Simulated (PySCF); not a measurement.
Isomers of C4H6SSi, one GFN2-xTB conformer each. Single-point energies are computed at PBE0/pcSseg-1 (PySCF, gas phase, no added dispersion term), electronic only.

```json
{"SMILES": "S[SiH]1C=CC=C1", "GFN2-xTB relative energy (kcal/mol)": "0.0"}
{"SMILES": "C#CC(=C)[SiH2]S", "GFN2-xTB relative energy (kcal/mol)": "21.9"}
{"SMILES": "[SiH3]C#C[C@@H]1CS1", "GFN2-xTB relative energy (kcal/mol)": "24.6"}
{"SMILES": "C#C[SiH2]SC=C", "GFN2-xTB relative energy (kcal/mol)": "26.7"}
{"SMILES": "C#C[C@H]1CS[SiH2]1", "GFN2-xTB relative energy (kcal/mol)": "10.6"}
{"SMILES": "C#C[C@H]1[SiH2]CS1", "GFN2-xTB relative energy (kcal/mol)": "35.5"}
```

Conformers: `[SH:1][SiH:2]1[CH:3]=[CH:4][CH:5]=[CH:6]1` with H–S1–Si2–C3 51°; `[CH:1]#[C:2][C:3](=[CH2:4])[SiH2:5][SH:6]` with C2–C3–Si5–S6 171°, C3–Si5–S6–H -58°; `[CH:1]#[C:2][SiH2:3][S:4][CH:5]=[CH2:6]` with C2–Si3–S4–C5 -66°, Si3–S4–C5–C6 9°; `[CH:1]#[C:2][C@H:3]1[CH2:4][S:5][SiH2:6]1` with C2–C3–C4–S5 131°, C3–C4–S5–Si6 -8°, C4–S5–Si6–C3 6°, C2–C3–Si6–S5 -127°; `[CH:1]#[C:2][C@H:3]1[SiH2:4][CH2:5][S:6]1` with C2–C3–Si4–C5 107°, C3–Si4–C5–S6 9°, Si4–C5–S6–C3 -9°, C2–C3–S6–C5 -110°.

Question: What does PBE0/pcSseg-1 give for the same structures?

Answer: 
```csv
SMILES,PBE0/pcSseg-1 E (Eh),PBE0/pcSseg-1 (kcal/mol),GFN2-xTB (kcal/mol),point group
S[SiH]1C=CC=C1,-843.21329,0.0,0.0,Cs
C#C[C@H]1CS[SiH2]1,-843.15276,38.0,10.6,C1
C#CC(=C)[SiH2]S,-843.15102,39.1,21.9,C1
C#C[SiH2]SC=C,-843.14571,42.4,26.7,C1
[SiH3]C#C[C@@H]1CS1,-843.13111,51.6,24.6,C1
C#C[C@H]1[SiH2]CS1,-843.12825,53.4,35.5,C1
```

Both levels put the same isomer lowest; measured from each level's own lowest isomer, the values differ by up to 27.4 kcal/mol (C#C[C@H]1CS[SiH2]1: 10.6 against 38.0). As drawn, the lowest has an S–H bond and a C=C bond outside aromatic rings, which the highest lacks; the highest has a four-membered ring and a C≡C bond, which the lowest lacks. Neighbours under 2.5 kcal/mol apart (C#C[C@H]1CS[SiH2]1 and C#CC(=C)[SiH2]S; [SiH3]C#C[C@@H]1CS1 and C#C[C@H]1[SiH2]CS1) can change places with a better method, another conformer or zero-point energy.

Question: Which frontier levels, dipoles and rotational constants go with these structures?

Answer: 
```
             SMILES  HOMO (eV, PBE0/pcSseg-1)  LUMO (eV)  dipole (D)       A, B, C (MHz)
     S[SiH]1C=CC=C1                     -6.85      -1.93        1.88    5096, 1571, 1396
 C#C[C@H]1CS[SiH2]1                     -6.90      -0.55        1.53    4731, 1628, 1332
    C#CC(=C)[SiH2]S                     -7.42      -1.35        1.52    5768, 1186, 1005
      C#C[SiH2]SC=C                     -6.63      -0.62        1.59    3208, 1698, 1288
[SiH3]C#C[C@@H]1CS1                     -6.82      -0.80        1.63  8358, 818.3, 787.8
 C#C[C@H]1[SiH2]CS1                     -6.58      -0.77        2.20    3435, 2033, 1474
```

Time and hardware: 6 timed runs behind this (PBE0/pcSseg-1 NMR shielding; inputs of 12 atoms) needed 16 to 40 s of wall time each (median 33 s), on one thread of Arm Neoverse N1 or Arm Neoverse V1. The hosts were shared, so the times are rough.
